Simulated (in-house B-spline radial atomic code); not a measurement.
## Ionising Lr⁴⁺ with different functionals

Computed with a radial B-spline atomic code at the basis-set limit: scalar-relativistic (spin-free X2C) Hamiltonian, Fermi nucleus of rms radius 5.94651 fm, spin-polarised at highest spin, spherical fractional occupations for the functionals, the average over the highest-spin determinants for Hartree-Fock. The ionisation energy is the difference of two self-consistent energies, [Rn] 5f13 → [Rn] 5f12, without Breit or QED terms; ε is the level of the shell that loses the electron (its least bound occupied spin orbital). There is no spin-orbit coupling in this Hamiltonian.

Hybrids are left out here: with spherical fractional occupations of an open shell their exact exchange keeps a self-interaction that integer-occupation calculations don't have.

| method | rung | ΔSCF (eV) | -ε(5f) (eV) |
| --- | --- | --- | --- |
| Hartree-Fock | Hartree-Fock | 60.62 | 64.01 |
| LDA VWN5 | LDA | 63.94 | 54.81 |
| LDA PW92 | LDA | 63.93 | 54.80 |
| LDA exchange-only | LDA | 61.97 | 52.89 |
| PBE | GGA | 63.64 | 54.51 |
| PBEsol | GGA | 63.68 | 54.54 |
| BLYP | GGA | 63.37 | 54.26 |
| RPBE | GGA | 63.58 | 54.45 |
| PW91 | GGA | 63.72 | 54.59 |
| BP86 | GGA | 63.73 | 54.60 |
| AM05 | GGA | 63.71 | 54.57 |
| OLYP | GGA | 64.11 | 54.94 |
| TPSS | meta-GGA | 63.52 | 54.40 |
| SCAN | meta-GGA | 63.73 | 54.64 |
| r2SCAN | meta-GGA | 63.72 | 54.64 |
| M06-L | meta-GGA | 63.60 | 54.51 |
| revTPSS | meta-GGA | 63.53 | 54.40 |

(1) How do they compare with the NIST value?

Results:

(1) NIST lists 56 eV ± 1.9 (tabulated theory, ground level to ground level). Errors run from +4.62 to +8.11 eV. The correlated functionals all miss on the same side by more than they spread, so the cause is common to them (spin-orbit coupling, Breit-QED terms, multiplet and fine-structure energies, or a listed next ion that isn't the cheapest removal here) and closeness doesn't rank the functionals. Hartree-Fock also lacks correlation.

Run times: 17 timed runs behind this took 0.4 to 6.9 s of wall time each (median 0.49 s), on one thread (processor not recorded).
